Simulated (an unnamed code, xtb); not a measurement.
Relative energy of two isomers of C6H7N

Structure I: `Nc1ccccc1`, a singlet. Structure II: `Cc1cccnc1`, a singlet. Both are isolated molecules in the gas phase, relaxed with PBE-D3(BJ)/def2-SVP; the shapes shown needn't be the lowest conformers.

I (Å):

```tsv
atom	x (Å)	y (Å)	z (Å)
C	-1.4137	-0.3347	1.0845
C	-0.3936	-0.8695	0.2597
C	0.9449	-0.8392	0.6692
C	1.3081	-0.2802	1.9056
C	0.3015	0.2501	2.7295
C	-1.0403	0.2257	2.3310
N	-2.7356	-0.3131	0.6604
H	-2.9912	-0.9860	-0.0627
H	-3.4442	-0.2190	1.3883
H	-0.6629	-1.3090	-0.7142
H	1.7170	-1.2635	0.0086
H	2.3606	-0.2598	2.2235
H	0.5630	0.6905	3.7043
H	-1.8186	0.6479	2.9868
```

II (Å):

```
atom    x (Å)    y (Å)    z (Å)
   C  -1.5854  -0.3350  -0.4347
   C  -0.8040  -0.2665   0.8502
   C  -0.6819  -1.3780   1.7075
   C   0.0566  -1.2591   2.8910
   C   0.6561  -0.0229   3.1860
   C  -0.1554   0.9187   1.2580
   N   0.5556   1.0500   2.3876
   H  -1.5631   0.6318  -0.9741
   H  -1.1784  -1.1126  -1.1143
   H  -2.6482  -0.5951  -0.2479
   H  -1.1655  -2.3331   1.4446
   H   0.1683  -2.1114   3.5784
   H   1.2460   0.1036   4.1119
   H  -0.2237   1.8173   0.6155
```

Quicker runs give these differences E(II) − E(I): GFN2-xTB −0.139 eV; HF/STO-3G −0.319 eV (at GFN2-xTB geometries); r2SCAN-D4/def2-SVP +0.261 eV (at GFN2-xTB geometries).

Q: Estimate E(II) − E(I) at the level CCSD(T)/def2-SVP + ΔMP2/def2-TZVPP.

A: Calculated at CCSD(T)/def2-SVP + ΔMP2/def2-TZVPP: E(II) − E(I) = +0.163 eV, so structure I lies lower.

Level by level:

```
                             level             geometry  E(II) − E(I) (eV)  departure from the last row (eV)  job, with rough time for the two
                          GFN2-xTB             GFN2-xTB              −0.139                            −0.302                      optimisation
                         HF/STO-3G             GFN2-xTB              −0.319                            −0.482              single point, 0.32 s
                r2SCAN-D4/def2-SVP             GFN2-xTB              +0.261                            +0.097               single point, 3.1 s
               PBE-D3(BJ)/def2-SVP  PBE-D3(BJ)/def2-SVP              +0.226                            +0.063                optimisation, 34 s
                       HF/def2-SVP  PBE-D3(BJ)/def2-SVP              +0.154                            −0.010           part of the CCSD(T) run
                      MP2/def2-SVP  PBE-D3(BJ)/def2-SVP              +0.103                            −0.060           part of the CCSD(T) run
                  CCSD(T)/def2-SVP  PBE-D3(BJ)/def2-SVP              +0.064                            −0.099                      single point
CCSD(T)/def2-SVP + ΔMP2/def2-TZVPP  PBE-D3(BJ)/def2-SVP              +0.163                                                  single point, 51 s
```

As drawn, II has 1 C–C, 2 C∷N, 2 C–H in place of 1 C–N, 2 C∷C, 2 N–H (∷ is an aromatic bond).

GFN2-xTB, HF/STO-3G put the two in the other order. The largest departure from CCSD(T)/def2-SVP + ΔMP2/def2-TZVPP is that of HF/STO-3G, 0.482 eV. A small imaginary or near-zero mode remains, so no thermal terms are given. The last row adds to CCSD(T) the change of the MP2 difference between the two basis sets, here +0.099 eV.

The correlated steps freeze 7 core orbitals. Run with the unnamed code, xtb 6.7.1; the last row on 4 threads of Arm Neoverse V1 on a shared host.

Wall times with 14 atoms in the input: unnamed code (10 runs), 0.16 to 27 s each. They ran on 4 threads of Arm Neoverse V1. The times give a sense of scale. The machines were shared, so the times are rough. The unnamed code was a development build.
